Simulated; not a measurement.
Ds I, configuration [Rn] 5f14 6d9 7s1 (a chosen configuration; the ground configuration is not known). Calculated with a radial shooting solver on a logarithmic mesh with Libxc functionals: scalar-relativistic Kohn-Sham, PW91, spin-unpolarised, spherical densities, finite nucleus; Fermi nuclear charge, rms radius 6.05 fm (estimated from 0.836 A^(1/3) + 0.57 fm).

Normalised radial functions P(r) = r R(r), r in bohr:

| r | 5d | 6d |
|---|---|---|
| 0.001168 | 0.0001 | 0.0000 |
| 0.001596 | 0.0003 | 0.0001 |
| 0.00218 | 0.0006 | 0.0002 |
| 0.002979 | 0.0013 | 0.0004 |
| 0.004102 | 0.0029 | 0.0009 |
| 0.005604 | 0.0064 | 0.0019 |
| 0.007656 | 0.0139 | 0.0042 |
| 0.01046 | 0.0296 | 0.0089 |
| 0.01429 | 0.0614 | 0.0184 |
| 0.01952 | 0.1216 | 0.0365 |
| 0.02667 | 0.2255 | 0.0676 |
| 0.03644 | 0.3800 | 0.1137 |
| 0.04978 | 0.5551 | 0.1657 |
| 0.068 | 0.6445 | 0.1911 |
| 0.0929 | 0.4693 | 0.1360 |
| 0.1269 | -0.0726 | -0.0287 |
| 0.1748 | -0.7330 | -0.2217 |
| 0.2388 | -0.8090 | -0.2237 |
| 0.3262 | 0.0450 | 0.0575 |
| 0.4457 | 1.1669 | 0.3578 |
| 0.6088 | 1.4939 | 0.2696 |
| 0.8318 | 0.9623 | -0.2086 |
| 1.136 | 0.3495 | -0.6662 |
| 1.552 | 0.0690 | -0.7994 |
| 2.121 | 0.0066 | -0.6483 |
| 2.897 | 0.0003 | -0.4026 |
| 3.958 | 0.0000 | -0.1950 |
| 5.407 | 0.0000 | -0.0732 |
| 7.387 | 0.0000 | -0.0194 |

5d: eigenvalue -242.97 eV, 2 radial nodes at r = 0.123, 0.322 bohr, <r> = 0.614 bohr, 90 % of the charge inside 0.884 bohr. 6d: eigenvalue -5.769 eV, 3 radial nodes at r = 0.121, 0.310, 0.737 bohr, <r> = 1.94 bohr, 90 % of the charge inside 3.03 bohr.

Cost: the run behind this took 0.26 s of wall time on one thread (processor not recorded).
